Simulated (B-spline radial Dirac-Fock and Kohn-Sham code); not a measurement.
**Radiative decay of the 2s hole in Md⁷⁺**

System: the Md⁷⁺ ion in the configuration 1s2 2s2 2p6 3s2 3p6 3d10 4s2 4p6 4d10 4f14 5s2 5p6 5d10 5f8 6s2 6p6.

The computed values come from a radial B-spline solver: independent-particle rates on relativistic LDA orbitals of the hole state (multipoles up to L = 3, Coulomb Auger matrix elements, transition energies from Dirac-Fock).

```tsv
line	multipole	energy (eV)	width (meV)	share (%)
L1-L3	E1	7041.6	373	9.30
Lβ4 (L1-M2)	E1	21386.4	1460	36.3
Lβ3 (L1-M3)	E1	22832.7	958	23.9
L1-M4	E2	23503.9	82.2	2.05
L1-M5	E2	23776.5	121	3.03
Lγ2 (L1-N2)	E1	26569.7	404	10.1
Lγ3 (L1-N3)	E1	26967.6	323	8.06
L1-N4	E2	27286.5	15.0	0.373
L1-N5	E2	27356.7	24.2	0.603
L1-N7	E3	27797.3	0.461	0.0115
L1-O2	E1	28009.9	109	2.72
Lγ4 (L1-O3)	E1	28113.4	90.2	2.25
L1-O4	E2	28243.4	3.18	0.0793
L1-O5	E2	28259.2	5.23	0.130
L1-P2	E1	28381.3	23.9	0.596
L1-P3	E1	28403.8	19.5	0.487
```

The listed lines hold 100.0 % of the radiative rate. The radiative width is 4.01 eV in the length form and 4.05 eV in the velocity form; the two differ because the transition energies are not eigenvalue differences of the potential that gave the orbitals.
